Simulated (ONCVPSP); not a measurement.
**Th ONCV: all-electron and pseudo phase curves**

| Property | Result |
| --- | --- |
| Element | Th (Z = 90) |
| Generator | ONCVPSP 4.0.1 |
| Type | optimised norm-conserving Vanderbilt (ONCV) |
| Functional | LDA (Perdew-Wang 92) |
| Relativity | fully relativistic |
| Frozen core | [Xe] 4f14 5d10 |
| Valence charge | 12 |
| Reference configuration | 6s2 6p6 6d2 7s2 |
| Partial waves | 6s+7s: rc 2.85 bohr, ncon 4, nbas 8, qcut 5.3 1/bohr, 2 projectors; 6p: rc 2.70 bohr, ncon 3, nbas 7, qcut 6.2 1/bohr, 2 projectors, debl 3.1 Ha; 6d: rc 3.65 bohr, ncon 4, nbas 9, qcut 4.8 1/bohr, 3 projectors, debl 2.6 Ha; f scattering state at 0.03 Ha: rc 3.15 bohr, ncon 4, nbas 8, qcut 3.4 1/bohr, 2 projectors, debl 0.6 Ha |
| Local potential | polynomial inside 2.30 bohr (lpopt 5, dvloc0 2 Ha) |
| Core correction | none |

Open shells are filled in proportion to 2j + 1.

In the f channel the program set the typed energies aside and used -0.131, 0.469 Ha (j = l + 1/2; the other j can differ).

The phase is arctan(r·R′/R) of the radial function R(r), unwrapped; energies in Ha, scanned from -3 to 5 Ha. A pole is an energy at which the radial function vanishes at the test radius. The pseudo phase is shifted by a multiple of π to meet the all-electron one at the reference energy, and phase errors are pseudo minus all-electron; the curves can meet again beyond the range given. Levels narrower than the energy grid can be missing from the lists of poles.

Q: For each channel, where are the poles, and over which energies does the pseudopotential scatter like the atom?

A:

| channel | radius (bohr) | reference energy (Ha) | poles, all-electron | poles, pseudo | unbroken range about the reference energy with phases within 0.05 rad | phase error 1 Ha above the reference energy (rad) |
| --- | --- | --- | --- | --- | --- | --- |
| s | 2.89 | -0.17 | -1.63, 1.62 | -1.63, 1.59, 4.67 | below 2.6 | -0.001 |
| p3/2 | 2.73 | -0.79 | -0.47, 3.30 | -0.47, 3.29 | below 4.9 | -0.001 |
| p1/2 | 2.73 | -1.08 | -0.90, 2.71 | -0.90, 2.70 | below 4.4 | -0.002 |
| d5/2 | 3.71 | -0.11 | 0.12, 1.97, 4.84 | 0.12, 1.97, 4.84 | the whole range | -0.011 |
| d3/2 | 3.71 | -0.13 | 0.07, 1.89, 4.74 | 0.08, 1.90, 4.74 | below 0.6 | +0.052 |
| f7/2 | 3.19 | -0.13 | -0.07, 1.74, 4.71 | -0.07, 1.78 | below 2.3 | -0.000 |
| f5/2 | 3.19 | -0.13 | -0.10, 1.71, 4.67 | -0.10, 1.76 | below 2.3 | -0.000 |

Phases in the p1/2 channel:

```json
{"E (Ha)": "-2.98", "all-electron": "1.363", "pseudo": "1.363"}
{"E (Ha)": "-2.54", "all-electron": "1.330", "pseudo": "1.330"}
{"E (Ha)": "-2.10", "all-electron": "1.272", "pseudo": "1.272"}
{"E (Ha)": "-1.66", "all-electron": "1.116", "pseudo": "1.115"}
{"E (Ha)": "-1.22", "all-electron": "-0.723", "pseudo": "-0.724"}
{"E (Ha)": "-0.78", "all-electron": "-1.648", "pseudo": "-1.649"}
{"E (Ha)": "-0.34", "all-electron": "-1.835", "pseudo": "-1.837"}
{"E (Ha)": "0.10", "all-electron": "-2.107", "pseudo": "-2.111"}
{"E (Ha)": "0.54", "all-electron": "-3.108", "pseudo": "-3.123"}
{"E (Ha)": "0.98", "all-electron": "-4.219", "pseudo": "-4.222"}
{"E (Ha)": "1.42", "all-electron": "-4.494", "pseudo": "-4.495"}
{"E (Ha)": "1.86", "all-electron": "-4.604", "pseudo": "-4.604"}
{"E (Ha)": "2.30", "all-electron": "-4.668", "pseudo": "-4.668"}
{"E (Ha)": "2.74", "all-electron": "-4.716", "pseudo": "-4.716"}
{"E (Ha)": "3.18", "all-electron": "-4.760", "pseudo": "-4.761"}
{"E (Ha)": "3.62", "all-electron": "-4.810", "pseudo": "-4.813"}
{"E (Ha)": "4.06", "all-electron": "-4.885", "pseudo": "-4.898"}
{"E (Ha)": "4.50", "all-electron": "-5.055", "pseudo": "-5.130"}
{"E (Ha)": "4.94", "all-electron": "-5.919", "pseudo": "-6.698"}
```

Cost: the ONCVPSP run behind this took 15 s of wall time on one thread (processor not recorded).
